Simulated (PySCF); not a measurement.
Species: RuCp(dmpd), C₁₂H₁₆Ru (singlet state).
Bonds: Ru1–C2, Ru1–C3, Ru1–C4, Ru1–C5, Ru1–C6, Ru1–C12, Ru1–C13, Ru1–C15, Ru1–C16, Ru1–C18, C2–C3, C2–C6, C3–C4, C4–C5, C5–C6, C12–C13, C13–C14, C13–C15, C15–C16, C16–C17, C16–C18. Hydrogens: H7 on C2; H8 on C3; H9 on C4; H10 on C5; H11 on C6; H19, H28 on C12; H20, H21, H22 on C14; H23 on C15; H24, H25, H26 on C17; H27, H29 on C18.

Method: PySCF, PBE0-D3(BJ)/def2-SVP geometry optimisation, gas phase, def2 core potentials past Kr; density fitting, grid level 1; the optimiser is geomeTRIC in internal coordinates, started from a GFN2-xTB structure with every atom displaced at random (about 0.03 Å).

Step 2: E = -15264.4534 eV
```
atom  x, y, z in Å  |  force x, y, z in eV/Å
Ru1    -0.2925    0.1758    0.3420   -0.295   0.167  -0.401
C2     -1.2252   -0.5477    2.1844    0.034  -0.243   0.053
C3     -1.2266    0.8813    2.1238   -0.395   0.198   0.502
C4      0.1352    1.3086    2.1269   -0.035   0.174   0.329
C5      0.9767    0.1601    2.1736   -0.073  -0.079   0.146
C6      0.1290   -0.9932    2.2000    0.058   0.175   0.177
H7     -2.0973   -1.2031    2.2543    0.052   0.135  -0.149
H8     -2.0681    1.5709    2.2328   -0.031  -0.289  -0.206
H9      0.3913    2.3659    2.2013    0.369  -0.101  -0.226
H10     2.0637    0.1677    2.2418    0.004  -0.050  -0.130
H11     0.4517   -2.0307    2.2668    0.046  -0.016  -0.068
C12    -1.8004   -0.4545   -1.0529    0.052  -0.034  -0.027
C13    -0.5808   -1.1503   -1.3331    0.171  -0.169   0.157
C14    -0.5037   -2.6529   -1.2450   -0.136  -0.013   0.039
C15     0.6439   -0.4388   -1.5180    0.078   0.248  -0.295
C16     0.8424    0.9569   -1.2772    0.024   0.095  -0.157
C17     2.2569    1.4629   -1.1941   -0.050   0.096  -0.017
C18    -0.2805    1.8131   -1.0287    0.329  -0.003  -0.016
H19    -2.6173   -1.0869   -0.6894   -0.011  -0.037   0.044
H20    -0.7525   -3.1128   -2.2176   -0.001   0.029   0.029
H21     0.5012   -2.9906   -0.9523   -0.026  -0.035   0.010
H22    -1.2334   -3.0306   -0.5073    0.115   0.030  -0.101
H23     1.5639   -1.0069   -1.6846   -0.072  -0.239   0.176
H24     2.5787    1.8493   -2.1770   -0.008   0.002   0.031
H25     2.9609    0.6791   -0.8890    0.067  -0.085   0.023
H26     2.3362    2.2921   -0.4759   -0.032   0.001  -0.002
H27    -0.0091    2.8047   -0.6380   -0.140  -0.081  -0.060
H28    -2.1524    0.3477   -1.7024    0.012   0.034   0.040
H29    -1.1114    1.8209   -1.7346   -0.105   0.089   0.100
```

Step 3: E = -15264.5239 eV
```
atom  x, y, z in Å  |  force x, y, z in eV/Å
Ru1    -0.2917    0.1807    0.3372   -0.121   0.018  -0.158
C2     -1.2211   -0.5506    2.1746    0.039  -0.077   0.053
C3     -1.2313    0.8820    2.1325   -0.165   0.102   0.201
C4      0.1351    1.3120    2.1251    0.099   0.008   0.224
C5      0.9802    0.1596    2.1766   -0.312  -0.057   0.044
C6      0.1333   -0.9935    2.2068    0.104   0.210   0.009
H7     -2.0953   -1.2030    2.1971    0.018   0.076  -0.029
H8     -2.0957    1.5472    2.1938    0.048  -0.187  -0.093
H9      0.4386    2.3592    2.1376    0.145  -0.075  -0.071
H10     2.0681    0.1572    2.2077    0.026   0.006  -0.043
H11     0.4623   -2.0304    2.2515    0.018  -0.012  -0.030
C12    -1.7959   -0.4574   -1.0435    0.256  -0.116  -0.008
C13    -0.5690   -1.1573   -1.3256   -0.231   0.219   0.106
C14    -0.5134   -2.6576   -1.2415   -0.015  -0.040   0.134
C15     0.6506   -0.4357   -1.5191    0.075  -0.115  -0.139
C16     0.8485    0.9600   -1.2884   -0.044   0.139  -0.039
C17     2.2574    1.4754   -1.1860    0.051   0.049  -0.010
C18    -0.2739    1.8139   -1.0308    0.084   0.054  -0.013
H19    -2.6074   -1.0884   -0.6642   -0.014  -0.027  -0.007
H20    -0.7679   -3.1129   -2.2126   -0.002   0.013  -0.023
H21     0.4823   -3.0165   -0.9410   -0.015  -0.019  -0.016
H22    -1.2506   -3.0215   -0.5058    0.086   0.012  -0.086
H23     1.5631   -1.0309   -1.6363   -0.041  -0.060   0.065
H24     2.5917    1.8750   -2.1594   -0.012  -0.029   0.016
H25     2.9665    0.6956   -0.8720    0.004  -0.021  -0.017
H26     2.3178    2.3029   -0.4638   -0.032  -0.012   0.009
H27    -0.0205    2.8087   -0.6392   -0.016  -0.071  -0.034
H28    -2.1509    0.3560   -1.6752   -0.012  -0.014  -0.049
H29    -1.1304    1.8283   -1.7056   -0.022   0.024   0.004
```

Step 4: E = -15264.5404 eV
```
atom  x, y, z in Å  |  force x, y, z in eV/Å
Ru1    -0.2940    0.1847    0.3380   -0.046   0.044  -0.079
C2     -1.2206   -0.5491    2.1790   -0.005  -0.019   0.013
C3     -1.2335    0.8835    2.1466   -0.033   0.046   0.046
C4      0.1344    1.3148    2.1389    0.059  -0.051   0.085
C5      0.9729    0.1602    2.1844   -0.058   0.000   0.018
C6      0.1324   -0.9904    2.2127    0.043   0.029  -0.051
H7     -2.0964   -1.1969    2.1833   -0.017   0.028   0.014
H8     -2.1076    1.5317    2.1839   -0.003  -0.054  -0.031
H9      0.4659    2.3526    2.1260    0.034  -0.016  -0.002
H10     2.0617    0.1538    2.1989    0.010   0.024  -0.006
H11     0.4652   -2.0271    2.2448    0.003   0.005  -0.009
C12    -1.7930   -0.4581   -1.0421    0.150  -0.080   0.011
C13    -0.5668   -1.1558   -1.3200   -0.220   0.148   0.075
C14    -0.5118   -2.6566   -1.2394    0.029  -0.023   0.047
C15     0.6514   -0.4357   -1.5210    0.056  -0.081   0.000
C16     0.8483    0.9627   -1.2959   -0.028   0.020   0.013
C17     2.2574    1.4770   -1.1891    0.029   0.029   0.005
C18    -0.2715    1.8178   -1.0353   -0.030   0.009  -0.013
H19    -2.6026   -1.0918   -0.6615   -0.011  -0.003  -0.017
H20    -0.7689   -3.1030   -2.2143    0.002   0.001  -0.014
H21     0.4829   -3.0231   -0.9447    0.000   0.004  -0.014
H22    -1.2461   -3.0267   -0.5084    0.016   0.002  -0.019
H23     1.5577   -1.0443   -1.6136    0.001   0.018   0.003
H24     2.5939    1.8792   -2.1598   -0.005  -0.012  -0.001
H25     2.9652    0.6950   -0.8771   -0.002  -0.006  -0.012
H26     2.3117    2.3013   -0.4630   -0.005  -0.008   0.005
H27    -0.0206    2.8120   -0.6459    0.035  -0.018  -0.002
H28    -2.1503    0.3532   -1.6759   -0.010  -0.022  -0.050
H29    -1.1370    1.8370   -1.6991    0.007  -0.011  -0.015
```

Step 5: E = -15264.5434 eV
```
atom  x, y, z in Å  |  force x, y, z in eV/Å
Ru1    -0.2960    0.1864    0.3387   -0.048   0.080  -0.038
C2     -1.2220   -0.5478    2.1820    0.009  -0.008  -0.012
C3     -1.2350    0.8845    2.1528    0.061   0.016   0.014
C4      0.1349    1.3147    2.1478   -0.012  -0.035   0.024
C5      0.9712    0.1604    2.1874    0.003   0.005   0.007
C6      0.1314   -0.9890    2.2111    0.008  -0.041  -0.040
H7     -2.0995   -1.1928    2.1852   -0.016   0.008   0.014
H8     -2.1120    1.5270    2.1838   -0.020  -0.003  -0.011
H9      0.4742    2.3496    2.1327    0.006   0.004   0.006
H10     2.0604    0.1549    2.1983   -0.004   0.018   0.001
H11     0.4647   -2.0256    2.2379    0.000   0.001  -0.001
C12    -1.7937   -0.4580   -1.0429    0.040  -0.026   0.013
C13    -0.5694   -1.1532   -1.3165   -0.078   0.026   0.040
C14    -0.5090   -2.6546   -1.2370    0.027  -0.007  -0.005
C15     0.6501   -0.4357   -1.5206    0.019  -0.034   0.034
C16     0.8467    0.9634   -1.2971    0.011  -0.019   0.011
C17     2.2575    1.4754   -1.1913    0.002   0.008   0.006
C18    -0.2717    1.8194   -1.0368   -0.039   0.001  -0.016
H19    -2.6036   -1.0935   -0.6652   -0.007   0.007  -0.008
H20    -0.7661   -3.0981   -2.2137    0.002  -0.001  -0.001
H21     0.4881   -3.0178   -0.9476    0.003   0.004  -0.004
H22    -1.2395   -3.0308   -0.5068   -0.008  -0.002   0.008
H23     1.5556   -1.0457   -1.6089    0.008   0.018  -0.008
H24     2.5920    1.8773   -2.1625   -0.001   0.001  -0.003
H25     2.9637    0.6901   -0.8837   -0.004   0.003  -0.006
H26     2.3138    2.2974   -0.4630    0.003  -0.003   0.002
H27    -0.0168    2.8125   -0.6491    0.026   0.002   0.005
H28    -2.1521    0.3477   -1.6842    0.000  -0.010  -0.026
H29    -1.1376    1.8396   -1.7003    0.008  -0.013  -0.007
```

Task: Estimate the geometry and energy of step 6. (The exact step hangs on the optimiser's Hessian estimate; all steps are aligned on step 5, rigid shifts and turns removed.)

Result: E = -15264.5443 eV, largest force 0.113 eV/Å
```
atom  x, y, z in Å  |  force x, y, z in eV/Å
Ru1    -0.2976    0.1877    0.3387   -0.051   0.099  -0.013
C2     -1.2225   -0.5473    2.1820    0.002  -0.013  -0.020
C3     -1.2344    0.8852    2.1556    0.042  -0.011   0.010
C4      0.1353    1.3140    2.1528   -0.013  -0.017  -0.002
C5      0.9700    0.1594    2.1880    0.032  -0.011  -0.001
C6      0.1305   -0.9905    2.2069   -0.005  -0.027  -0.021
H7     -2.1019   -1.1899    2.1865   -0.010   0.003   0.007
H8     -2.1130    1.5255    2.1844   -0.014   0.010  -0.001
H9      0.4779    2.3479    2.1396   -0.004   0.003   0.005
H10     2.0591    0.1556    2.1979   -0.001   0.010   0.001
H11     0.4633   -2.0274    2.2298    0.000   0.003   0.003
C12    -1.7950   -0.4571   -1.0439   -0.023   0.001   0.007
C13    -0.5720   -1.1518   -1.3136    0.026  -0.040   0.012
C14    -0.5064   -2.6535   -1.2335    0.008   0.004  -0.015
C15     0.6486   -0.4357   -1.5192    0.003  -0.006   0.033
C16     0.8455    0.9636   -1.2970    0.018  -0.026   0.001
C17     2.2570    1.4745   -1.1925   -0.011   0.001   0.000
C18    -0.2723    1.8206   -1.0376   -0.018  -0.001  -0.014
H19    -2.6060   -1.0924   -0.6682   -0.005   0.010   0.001
H20    -0.7632   -3.0975   -2.2102    0.000  -0.001   0.004
H21     0.4930   -3.0123   -0.9469    0.001   0.002   0.002
H22    -1.2342   -3.0330   -0.5023   -0.009  -0.003   0.011
H23     1.5543   -1.0451   -1.6072    0.007   0.010  -0.006
H24     2.5896    1.8771   -2.1641    0.000   0.006   0.000
H25     2.9626    0.6873   -0.8887    0.001   0.001  -0.001
H26     2.3160    2.2947   -0.4624    0.003  -0.001   0.001
H27    -0.0132    2.8132   -0.6510    0.008   0.005   0.004
H28    -2.1530    0.3443   -1.6916    0.008  -0.004  -0.007
H29    -1.1375    1.8407   -1.7020    0.004  -0.007  -0.002
```

The energy changes by -0.0010 eV. The first-order estimate −F·Δx gives -0.0016 eV and the mean of the old and new forces, exact on a quadratic surface, -0.0010 eV. The step makes an angle of 71° with the force vector and moves no atom by more than 0.008 Å.

The cost below is that of the whole optimisation. On INTEL XEON PLATINUM 8581C at 2.30 GHz, 2 threads, no GPU, on a shared host, this took 6.9 min wall, 16 min CPU and 2.4 GiB of memory at its peak.

Hardware: 2 threads of Intel Xeon Platinum 8581C. The machine was shared with other jobs.
